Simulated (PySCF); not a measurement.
Rigid-rotor lines calculated for a species of formula C5H9FO (commonest isotopes; PySCF 2.14.0, PBE0-D3(BJ)/def2-SVP geometry optimisation, gas phase), labelled J(Ka,Kc):

| transition | MHz |
| --- | --- |
| 2(0,2) ← 1(0,1) | 8661.0 |
| 2(1,2) ← 1(1,1) | 8369.1 |
| 1(1,1) ← 0(0,0) | 5298.8 |
| 1(0,1) ← 0(0,0) | 4381.6 |
| 2(1,1) ← 1(1,0) | 9157.4 |

Task: Find the rotational constants.

Result: 1(0,1) ← 0(0,0) is B + C, 2(1,1) ← 1(1,0) is 3B + C and 2(1,2) ← 1(1,1) is B + 3C, so B − C is half the difference of the last two, 394.1 MHz. 1(1,1) ← 0(0,0) is A + C. A = 3305.1, B = 2387.9, C = 1993.7 MHz.

Task: What moments of inertia, asymmetry and inertial defect follow?

Result: I = 505379 MHz·u·Å² over each constant: Ia = 152.91, Ib = 211.64, Ic = 253.48 u·Å²; κ = (2B − A − C)/(A − C) = -0.399 (asymmetric top); Δ = Ic − Ia − Ib = -111.07 u·Å².

Task: Which dipole components do these lines need?

Result: μa and μb (a-type: ΔKa even, ΔKc odd; b-type: both odd). The calculation gives |μa| = 2.70 D, |μb| = 0.99 D, |μc| = 0.00 D.

Task: Predict further lines from these constants: 2(1,1) ← 2(0,2); 3(0,3) ← 2(0,2); 3(2,1) ← 3(2,2); 3(3,1) ← 2(2,0); 3(3,0) ← 2(2,1); 2(0,2) ← 1(1,1).

Result: 
| transition | MHz | type | branch |
| --- | --- | --- | --- |
| 3(2,1) ← 3(2,2) | 473 | a | Q |
| 2(1,1) ← 2(0,2) | 1808 | b | Q |
| 2(0,2) ← 1(1,1) | 7744 | b | R |
| 3(0,3) ← 2(0,2) | 12774 | a | R |
| 3(3,1) ← 2(2,0) | 18672 | b | R |
| 3(3,0) ← 2(2,1) | 18791 | b | R |

Task: Which structure gave them?

Result: pivaloyl fluoride, `CC(C)(C)C(=O)F`, point group Cs. Three constants can't fix a structure by themselves; this is the one that was computed:
```
atom  x, y, z in Å
C1     0.178    1.348   -0.702
C2    -0.059    0.036    0.038
C3    -0.380   -1.095   -0.949
C4     1.165   -0.341    0.884
C5    -1.239    0.210    0.969
O6    -1.900    1.174    1.152
F7    -1.505   -0.925    1.642
H8     0.372    2.171    0.001
H9     1.045    1.249   -1.371
H10   -0.697    1.627   -1.307
H11    0.470   -1.237   -1.632
H12   -1.266   -0.856   -1.556
H13   -0.565   -2.043   -0.425
H14    1.408    0.450    1.610
H15    0.998   -1.277    1.434
H16    2.037   -0.478    0.227
```

Not checked by PBE0-D3(BJ)/def2-SVP frequencies. These are rigid-rotor constants of the computed structure; measured ground-state constants (B0) also hold zero-point vibration. A rigid rotor knows nothing of internal rotation, which can split or shift real lines.

Time and hardware: the PBE0-D3(BJ)/def2-SVP geometry optimisation behind this (16 atoms in its input) needed 1.7 min of wall time on one thread of Arm Neoverse V1, with a peak memory of 0.59 GiB. The host was shared with other jobs, which can slow a run.
